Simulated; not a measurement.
Cost and result for the atomization energy of C₃H₁₀BN, SMILES `BNC(C)C` (15 atoms, 14 bonds).

```xyz
15

B    -0.6497    1.8461    1.1884
N    -0.0594    0.6305    0.8968
C    -0.0726   -0.0751   -0.3727
C     1.3402   -0.2481   -0.9084
C    -0.7862   -1.4117   -0.2408
H    -1.2518    2.4206    0.3255
H    -0.5443    2.2901    2.2954
H     0.4489    0.1397    1.6192
H    -0.6367    0.5596   -1.0625
H     1.3307   -0.7508   -1.8781
H     1.8325    0.7191   -1.0231
H     1.9407   -0.8566   -0.2244
H    -1.8070   -1.2720    0.1191
H    -0.8239   -1.9301   -1.2016
H    -0.2617   -2.0614    0.4674
```

Total charge 0; spin multiplicity 1. All single points use the PBE0-D4/def2-TZVP geometry. It is one conformer, not always the lowest. Program: an electronic-structure code. All runs use 4 threads of an Arm Neoverse V2 on a shared host. Times are those of one run each, without the atoms' runs, and a repeat can differ threefold. Electronic energies, without spin–orbit coupling; frozen cores. CCSD(T)/CBS adds CCSD(T) − MP2 in def2-TZVPP to the MP2 limit, and its time is that of the two runs behind it. T1 = 0.011. B3LYP takes the VWN-RPA correlation (the form of Gaussian; ORCA's B3LYP/G). HSE06 is the plane-wave form, built on full-range PBE exchange.

CCSD(T)/CBS is a level of theory with its own doubt, some kJ/mol a heavy atom from the limit and from the frozen cores, so smaller differences don't rank the functionals.

```tsv
level	functions	wall time
LDA (SPW92)/def2-TZVPP	295	1.2 s
revPBE-D4/def2-TZVPP	295	2.3 s
BHLYP-D4/def2-TZVPP	295	2.8 s
HSE06-D4/def2-TZVPP	295	2.9 s
B3LYP-D4/def2-TZVPP (with forces)	295	4.7 s
B2PLYP/def2-TZVPP	295	5.5 s
ωB97X-V/def2-TZVPP	295	7.5 s
CCSD(T)/def2-SVP	120	7.5 s
B97M-V/def2-TZVPP	295	8.5 s
ωB97M-V/def2-TZVPP (with forces)	295	11 s
MP2/def2-QZVPP	585	27 s
CCSD(T)/def2-TZVPP	295	11 min
CCSD(T)/CBS(def2)	–	11 min
```

Question: What atomization energy does each give, and how far from CCSD(T)/CBS? (An estimate is asked.)

Answer: the program gave:
```csv
level,atomization (kJ/mol),difference from CCSD(T)/CBS,per bond
LDA (SPW92)/def2-TZVPP,6551.3,773.5,55.3
revPBE-D4/def2-TZVPP,5767.2,-10.6,-0.8
BHLYP-D4/def2-TZVPP,5684.8,-93.0,-6.6
HSE06-D4/def2-TZVPP,5823.3,45.5,3.2
B3LYP-D4/def2-TZVPP (with forces),5813.6,35.8,2.6
B2PLYP/def2-TZVPP,5746.1,-31.7,-2.3
ωB97X-V/def2-TZVPP,5800.6,22.8,1.6
CCSD(T)/def2-SVP,5554.9,-222.9,-15.9
B97M-V/def2-TZVPP,5796.4,18.6,1.3
ωB97M-V/def2-TZVPP (with forces),5811.6,33.8,2.4
MP2/def2-QZVPP,5776.3,-1.5,-0.1
CCSD(T)/def2-TZVPP,5652.5,-125.3,-8.9
CCSD(T)/CBS(def2),5777.8,0.0,0.0
```

The D4 term adds +41.2 kJ/mol with B3LYP and +21.8 kJ/mol with PBE0; it sums over pairs of atoms, weighted by their polarisabilities, and B3LYP, whose exchange is more repulsive, gets the larger term. Leaving LDA and LC-ωPBE aside and taking each functional with its dispersion term where it has one, the values, not all of them listed here, spread over 204.7 kJ/mol, from BHLYP-D4 to PBE-D4. LDA lies +687.9 kJ/mol from PBE without D4, its usual overbinding. From r2SCAN to r2SCAN0 (25 % exact exchange), in def2-TZVPP and without D4, the atomization energy moves by −53.5 kJ/mol: exact exchange takes away binding that semilocal exchange gives to molecules.
